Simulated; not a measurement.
Species: Fm+. Configuration: [Rn] 5f12 7s1. Calculated with a radial shooting solver on a logarithmic mesh with Libxc functionals: Dirac Kohn-Sham, LDA (Slater exchange, Perdew-Wang correlation), spin-unpolarised, spherical densities, finite nucleus; open shells are shared between the two j in proportion to 2j + 1; Fermi nuclear charge, rms radius 5.89 fm.

Unscreened Slater integrals over Kohn-Sham orbitals (cm^-1). Large and small components are both included. Empty in this configuration: 6d3/2.

\begin{tabular}{lr}
integral & value \\ \hline
F0(7s1/2,7s1/2) & 57230 \\
F0(7s1/2,5f7/2) & 72374 \\
G3(7s1/2,5f7/2) & 4245.1 \\
F0(7s1/2,5f5/2) & 72618 \\
G3(7s1/2,5f5/2) & 3865.4 \\
F0(7s1/2,6p3/2) & 69708 \\
G1(7s1/2,6p3/2) & 9424.6 \\
F0(7s1/2,6d3/2) & 61697 \\
G2(7s1/2,6d3/2) & 25678 \\
F0(5f7/2,5f7/2) & 176550 \\
F2(5f7/2,5f7/2) & 85752 \\
F4(5f7/2,5f7/2) & 55518 \\
F6(5f7/2,5f7/2) & 40616 \\
F0(5f7/2,5f5/2) & 179910 \\
F2(5f7/2,5f5/2) & 87590 \\
F4(5f7/2,5f5/2) & 56780 \\
G2(5f7/2,5f5/2) & 87436 \\
G4(5f7/2,5f5/2) & 56702 \\
G6(5f7/2,5f5/2) & 41513 \\
F0(5f7/2,6p3/2) & 134060 \\
F2(5f7/2,6p3/2) & 56286 \\
G2(5f7/2,6p3/2) & 35843 \\
G4(5f7/2,6p3/2) & 26279 \\
F0(5f7/2,6d3/2) & 89171 \\
F2(5f7/2,6d3/2) & 25576 \\
G3(5f7/2,6d3/2) & 10855 \\
G5(5f7/2,6d3/2) & 7981.8 \\
F0(5f5/2,5f5/2) & 183440 \\
F2(5f5/2,5f5/2) & 89615 \\
F4(5f5/2,5f5/2) & 58191 \\
F0(5f5/2,6p3/2) & 135450 \\
F2(5f5/2,6p3/2) & 55715 \\
G2(5f5/2,6p3/2) & 34015 \\
G4(5f5/2,6p3/2) & 25170 \\
F0(5f5/2,6d3/2) & 89609 \\
F2(5f5/2,6d3/2) & 24732 \\
G1(5f5/2,6d3/2) & 13747 \\
G3(5f5/2,6d3/2) & 9902.7 \\
F0(6p3/2,6p3/2) & 117040 \\
F2(6p3/2,6p3/2) & 63517 \\
F0(6p3/2,6d3/2) & 84405 \\
F2(6p3/2,6d3/2) & 37744 \\
G1(6p3/2,6d3/2) & 41858 \\
G3(6p3/2,6d3/2) & 25630 \\
F0(6d3/2,6d3/2) & 69542 \\
F2(6d3/2,6d3/2) & 35186 \\
\end{tabular}

Timing: the calculation behind this took 0.18 s on one thread (processor not recorded).
